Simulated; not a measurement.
Cu(C2H4)(SH) (C2H5CuS), relaxed as a singlet with RKS PBE0-D4/def2-SVP, starting from the GFN2-xTB geometry. Force threshold 0.02 eV/Å.

Start:

Cartesian coordinates in Å:
```
Cu 0.1968 -0.4358 0.6723
C -0.8909 0.7086 -0.5169
C 0.4420 0.8317 -0.8243
H -1.5396 0.0821 -1.1138
H -1.3887 1.4538 0.0880
H 1.0154 1.6753 -0.4658
H 0.8650 0.3046 -1.6686
S 0.6844 -1.7448 2.2555
H 0.6157 -2.8754 1.5736
```

(1) Estimate the energy that the relaxation releases and the steps that it takes.

(2) Does the start keep its bonding and symmetry?

(3) Predict the relaxed structure.

## Answers

(1) 0.09 eV, in 5 steps; 11 s on 4 threads of Arm Neoverse V1 on a shared host. No frequencies were taken in this run, so the end may be a saddle point.

(2) By distances, no bond broke or formed. The bond that changes most is Cu1–C3, from 1.98 to 2.05 Å (atoms count from 1). Point group Cs at the start, Cs at the end, both within 0.05 Å.

(3) 
```xyz
9

Cu    0.203   -0.432    0.713
C    -0.902    0.742   -0.555
C     0.430    0.863   -0.861
H    -1.552    0.048   -1.099
H    -1.405    1.464    0.097
H     1.034    1.685   -0.464
H     0.887    0.269   -1.660
S     0.693   -1.772    2.309
H     0.613   -2.868    1.519
```
Bond lengths: 2 × C–Cu 2.05 Å; 1 × Cu–S 2.14 Å; 1 × C–C 1.37 Å; 4 × C–H 1.10 Å; 1 × H–S 1.35 Å.
